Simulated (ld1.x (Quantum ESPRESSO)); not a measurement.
**BLYP RRKJ dataset for Zr, fully relativistic all-electron reference.**

| Item | Value |
| --- | --- |
| Element | Zr (Z = 40) |
| Generator | ld1.x (Quantum ESPRESSO) 7.5 |
| Type | norm-conserving RRKJ (Kleinman–Bylander form) |
| Functional | BLYP |
| Relativity | fully relativistic |
| Frozen core | [Kr] |
| Valence charge | 4 |
| Reference configuration | 4d2 5s2 5p0 |
| Partial waves | 5s (bound): rc 2.25 bohr; 5p (bound, empty): rc 4.10 bohr; 4d (bound): rc 2.60 bohr |
| Local potential | all-electron potential smoothed inside 1.95 bohr (lloc = -2) |
| Core correction | Bessel-smoothed model core, default radius (core density twice the valence density) |

Open shells are filled in proportion to 2j + 1 (rel_dist='average').

All-electron outer shells of the reference configuration (BLYP, scalar-relativistic, ld1.x):

| shell | level (eV) | outermost node (bohr) | outermost maximum (bohr) |
| --- | --- | --- | --- |
| 4s | -54.29 | 0.55 | 1.08 |
| 4p | -32.23 | 0.56 | 1.17 |
| 5s | -4.30 | 1.47 | 3.11 |
| 4d | -3.43 | 0.58 | 1.61 |
| 5p | -1.34 | 1.70 | 4.20 |

**Question.** Does this generation succeed?

**Answer.** No. ld1.x (Quantum ESPRESSO) 7.5 stopped with "compute_chi: n is too large": the Bessel-function wave could not be built (negative determinant in compute_phi), and the routine for χ then failed on it.

The calculation behind this lasted 0.14 s of wall time on one thread (processor not recorded).
